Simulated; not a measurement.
GaCl2Me (CH₃Cl₂Ga). Total charge 0; singlet. Geometry r2SCAN-D4/def2-SVP, basis def2-TZVP.

| run | HOMO (eV) | LUMO (eV) |
| --- | --- | --- |
| A | -9.02 | -1.07 |
| B | -8.40 | -1.58 |
| C | -11.83 | 1.71 |
| D | -7.47 | -2.00 |
| E | -8.53 | -1.48 |
| F | -10.13 | -0.31 |

B3LYP takes the VWN-RPA correlation. HSE06 is defined as in plane-wave codes, on full-range PBE exchange.

Question: The runs used B3LYP, CAM-B3LYP, HF, HSE06, PBE, r2SCAN0. Estimate which is which.

Answer: A r2SCAN0 (25 % exact exchange); B HSE06 (range-separated); C HF (100 % exact exchange); D PBE (0 % exact exchange); E B3LYP (20 % exact exchange); F CAM-B3LYP (range-separated). Exact exchange lowers occupied and raises empty levels; among semilocal functionals meta-GGAs tend to open the gap a little, and such runs are hard to tell apart. The gap grows from 5.46 eV (PBE) to 13.55 eV (HF).

Cost: 6 timed runs behind this (inputs of 7 atoms) took 1.4 to 3.8 s of wall time each (median 2.4 s), on 4 threads of Arm Neoverse V2. The hosts were shared, and the program was a development build.
